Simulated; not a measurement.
`[AlH2][SiH2][SiH2][SiH3]` + NH₃ → `N[SiH2][AlH2]` + `[SiH3][SiH3]` at 600 K and 1 bar (cleavage of the Si–Si bond).

Calculated with an electronic-structure code (gas phase, PBE0-D4/def2-TZVP geometries, no zero-point term in ΔE). CCSD(T)/CBS adds triple-zeta CCSD(T) − MP2 to the extrapolated MP2 energy (def2 sets, frozen cores). This one scheme is used for every species. One conformer a species, not always the lowest. Close contacts that the SMILES don't draw, and that count in the energies: H···Al 2.01 Å in `[AlH2][SiH2][SiH2][SiH3]`.

| species | CCSD(T)/CBS energy (Eh) | H − E (kJ/mol) | S (J/(mol·K)) |
| --- | --- | --- | --- |
| `[AlH2][SiH2][SiH2][SiH3]` | -1114.63456 | 274.8 | 521.6 |
| NH₃ | -56.50880 | 112.4 | 219.5 |
| `N[SiH2][AlH2]` | -589.40062 | 204.3 | 414.2 |
| `[SiH3][SiH3]` | -581.74359 | 174.5 | 343.9 |

H − E and S are ideal-gas, rigid-rotor, harmonic terms from PBE0-D4/def2-TZVP, for one conformer and one mirror image of each species. 1 Eh = 2625.50 kJ/mol, R = 8.31446 J/(mol·K).

Task: By hand: ΔE, ΔH, ΔS and ΔG.

Result: ΔE = (-589.40062) + (-581.74359) − (-1114.63456) − (-56.50880) = -0.00085 Eh = -2.2 kJ/mol. Δ(H − E) = 204.3 + 174.5 − 274.8 − 112.4 = -8.4, so ΔH = -10.6 kJ/mol. ΔS = 414.2 + 343.9 − 521.6 − 219.5 = 17.0 J/(mol·K). ΔG = -10.6 − 600 × (17.0)/1000 = -20.8 kJ/mol.

Task: By hand: the equilibrium constant, and the temperature at which ΔG would vanish if ΔH and ΔS stayed fixed.

Result: log₁₀ K = −ΔG/(RT ln 10) = 1.8. ΔH and −TΔS have one sign here, so there is no such temperature.

TΔS isn't small against ΔH here. A doubt of 5 kJ/mol in ΔE shifts log₁₀ K by 0.4 here. Other conformers and mirror images would add mixing entropy, several J/(mol·K) or more a flexible species. Modes under 60 cm⁻¹, often nearly free rotors, make the harmonic entropy too high. These are equilibria of isolated gas molecules and say nothing of rates. Largest T1 diagnostic: 0.014 (customary marks: 0.02 for closed shells, 0.045 for open ones).

Wall times of runs on species here (4 to 13 atoms): PBE0-D4/def2-TZVP relaxation (4 runs), 2.4 to 30 s each; PBE0-D4/def2-TZVP vibrational analysis (4 runs), 7.5 s to 4 min each. They ran on 2 to 4 threads of various AMD EPYC and Arm Neoverse processors (where recorded). Some hosts were shared, and the program was a development build.
